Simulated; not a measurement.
Results of a calculation; reference values are marked as such.
Fr15+, configuration [Xe] 4f14 5d4 (the NIST ground configuration). Code: a radial shooting solver on a logarithmic mesh with Libxc functionals. Model: Dirac Kohn-Sham, PBEsol, spin-unpolarised, spherical densities, point nucleus; open shells are shared between the two j in proportion to 2j + 1.

Normalised radial functions P(r) = r R(r) (large component), r in bohr:

r	5s1/2
0.0008699	0.1134
0.0009966	0.1243
0.001142	0.1359
0.001298	0.1475
0.001487	0.1604
0.001703	0.1740
0.001952	0.1880
0.002236	0.2022
0.002562	0.2164
0.002935	0.2302
0.003362	0.2431
0.003852	0.2546
0.004413	0.2638
0.005016	0.2697
0.005747	0.2720
0.006584	0.2690
0.007543	0.2594
0.008642	0.2419
0.009901	0.2150
0.01134	0.1777
0.013	0.1289
0.01489	0.0686
0.01706	-0.0026
0.01954	-0.0827
0.02221	-0.1628
0.02545	-0.2474
0.02916	-0.3240
0.0334	-0.3826
0.03827	-0.4121
0.04384	-0.4013
0.05023	-0.3414
0.05755	-0.2286
0.06593	-0.0672
0.07554	0.1272
0.08585	0.3153
0.09836	0.4843
0.1127	0.5789
0.1291	0.5610
0.1479	0.4100
0.1695	0.1365
0.1942	-0.2113
0.2224	-0.5513
0.2548	-0.7856
0.292	-0.8288
0.3345	-0.6395
0.3802	-0.2679
0.4356	0.2530
0.499	0.7839
0.5717	1.2002
0.655	1.4148
0.7504	1.4029
0.8597	1.2043
0.985	0.9023
1.128	0.5890
1.293	0.3322
1.469	0.1678
1.684	0.0687
1.929	0.0231
2.21	0.0062
2.532	0.0013
2.9	0.0002

5s1/2: eigenvalue -487.56 eV, 4 radial nodes at r = 0.0170, 0.0692, 0.179, 0.409 bohr, <r> = 0.728 bohr, 90 % of the charge inside 1.02 bohr.

The calculation behind this needed 0.23 s (wall time) on one thread (processor not recorded).
